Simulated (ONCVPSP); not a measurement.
Before and after: ONCV potential for Es

ONCVPSP 4.0.1 input, shortened (lines: element, Z, core and valence counts, functional; n l f; lmax; l rc ep ncon nbas qcut; lloc lpopt rc5 dvloc0; l nproj debl; icmod fcfact rcfact), PBE, scalar-relativistic:

```
  Es 99.00   13    5        4      upf
    1    0    2.00
    2    0    2.00
    2    1    6.00
    3    0    2.00
    3    1    6.00
    3    2   10.00
    4    0    2.00
    4    1    6.00
    4    2   10.00
    4    3   14.00
    5    0    2.00
    5    1    6.00
    5    2   10.00
    5    3   10.00
    6    0    2.00
    6    1    6.00
    6    2    1.00
    7    0    2.00
    3
    0    2.05    0.00    5    9    5.40
    1    2.60    0.00    4    7    6.00
    2    3.25    0.00    3    8    5.40
    3    1.00    0.00    5    9   12.30
    4    5    0.90    0.00
    0    2    1.40
    1    1    1.70
    2    1    3.30
    3    2    1.50
    1    0.25    0.00
```

Change: s: rc 1.52.

Cutoffs: the cutoffs (Ha) at which the residual kinetic energy of the hardest occupied pseudo-wave falls to 1 and 0.1 mHa per electron; they do not see the model core or the augmentation charge, which bear on the density cutoff. Errors are all-electron minus pseudo energies relative to the spin-unpolarised reference configuration.

Task: Predict the effect on cutoff, ghosts and configuration errors.

Result: The potential gets neither clearly harder nor softer (120 Ha and 305 Ha → 120 Ha and 305 Ha); both files keep a bound ghost (d, p, s); of the 4 tests that both files solve, the error grows in 4 and shrinks in 0 by more than 15 % and 0.3 meV (median size 48.7 → 61.5 meV). That the errors move this way runs against the usual rule that smaller radii transfer better.

| quantity | base | changed |
| --- | --- | --- |
| cutoff, loose | 120 Ha | 120 Ha |
| cutoff, tight | 305 Ha | 305 Ha |
| loose cutoff by channel | s 13 Ha, p 6.5 Ha, d 6.5 Ha, f 120 Ha | s 76 Ha, p 6.5 Ha, d 6.5 Ha, f 120 Ha |
| bound ghosts | s, p, d | s, p, d |
| GHOST(+) flags under 300 eV | s at 157.5 eV | none |
| error for 5f11 6s2 6p6 6d0 7s2, meV [ΔE -5.68 eV] | -47 | -56 |
| error for 5f11 6s2 6p6 6d0 7s1, meV [ΔE 0.98 eV] | -50 | -64 |
| error for 5f11 6s2 6p6 6d0 7s0, meV [ΔE 13.46 eV] | -56 | -82 |
| error for 5f12 6s2 6p6 6d0 7s0, meV [ΔE 0.97 eV] | -13 | -59 |
| p: phases at 2.64 bohr within 0.05 rad from the reference energy up to (Ha; the scan ends near 5) | 0.0 | 0.0 |
| d: phases at 3.29 bohr within 0.05 rad from the reference energy up to (Ha; the scan ends near 5) | 0.9 | 0.9 |
| f: phases at 1.01 bohr within 0.05 rad from the reference energy up to (Ha; the scan ends near 5) | to the end of the scan | to the end of the scan |
| rms error of d²Exc/dni dnj with the model core, mHa | 1.06 | 0.82 |

 A true bound ghost makes a file unfit for plane-wave use even where its test errors are small: the radial tests pick states by their node count and pass the ghost by.

Timing: of two timed runs behind this, the shorter took 8.3 s of wall time and the longer 8.9 s, on one thread (processor not recorded).
